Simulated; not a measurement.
Program: an electronic-structure code.

Input:

```yaml
crystal:
  periodic: [false, false, false]
  atoms:
    - { symbol: Si, position_ang: [-1.415577, 0.103628, -0.298265] }
    - { symbol: C, position_ang: [-1.518653, -0.447376, 1.502011] }
    - { symbol: H, position_ang: [-0.599575, -0.93009, -1.050002] }
    - { symbol: H, position_ang: [-2.770134, 0.130719, -0.949614] }
    - { symbol: "N", position_ang: [-0.821288, 1.750868, -0.373439] }
    - { symbol: H, position_ang: [1.809299, -0.199007, 0.618996] }
    - { symbol: Si, position_ang: [2.509211, -0.619659, -0.639818] }
    - { symbol: H, position_ang: [-0.522824, -0.443835, 1.978196] }
    - { symbol: H, position_ang: [-2.175065, 0.225207, 2.077936] }
    - { symbol: H, position_ang: [-1.91737, -1.473479, 1.575017] }
    - { symbol: H, position_ang: [-0.948447, 2.241566, -1.26003] }
    - { symbol: H, position_ang: [0.12655, 1.917673, -0.029042] }
    - { symbol: H, position_ang: [2.114209, 0.297935, -1.755804] }
    - { symbol: H, position_ang: [2.139779, -2.030466, -0.975852] }
    - { symbol: H, position_ang: [3.989883, -0.523783, -0.420289] }
basis:
  gaussian: { orbitals: "6-31G*" }
hamiltonian:
  xc: pbe
  dispersion: d4
neb:
  order_check: false
  images: 5
  f_tol: 0.03
  max_iterations: 8
  initial_path: linear
  final_atoms:
    - { symbol: Si, position_ang: [-0.36602738, 0.12473752, -1.59480204] }
    - { symbol: C, position_ang: [-0.85151583, -0.3440564, 2.4157094] }
    - { symbol: H, position_ang: [-0.48518202, 0.19149019, -3.10299761] }
    - { symbol: H, position_ang: [-1.49095646, -0.75017962, -1.12163977] }
    - { symbol: "N", position_ang: [-0.50531854, 1.64633824, -0.72536146] }
    - { symbol: H, position_ang: [-0.69061156, 0.42740297, 1.6462464] }
    - { symbol: Si, position_ang: [1.71263391, -0.82623938, -1.05977754] }
    - { symbol: H, position_ang: [-0.21985043, -0.13302263, 3.29254934] }
    - { symbol: H, position_ang: [-1.90950936, -0.35160805, 2.72114089] }
    - { symbol: H, position_ang: [-0.58485059, -1.33048517, 2.00531695] }
    - { symbol: H, position_ang: [-1.41683255, 2.10924065, -0.74553324] }
    - { symbol: H, position_ang: [0.22899892, 2.33915062, -0.88484617] }
    - { symbol: H, position_ang: [2.81876514, 0.14766742, -1.36575965] }
    - { symbol: H, position_ang: [1.95890875, -2.06537312, -1.87531762] }
```

Launched with:

```bash
$ dft run input.yaml --threads 2 --pin off --max-ram 3072MiB --backend cpu --events-out ev --progress --plain --runs-dir out
```

Question: Does this input run?

Answer: The input was rejected before any iteration.

```
Error: invalid value for `neb.final_atoms`: lists 14 atoms but crystal.atoms has 15 — the final endpoint must contain the same atoms in the same order
```

Cost: the PBE-D4/6-31G* path search behind this (15 atoms in its input) lasted 0.03 s of wall time on 2 threads of Arm Neoverse V1. The host was shared with other jobs. The program was a development build.
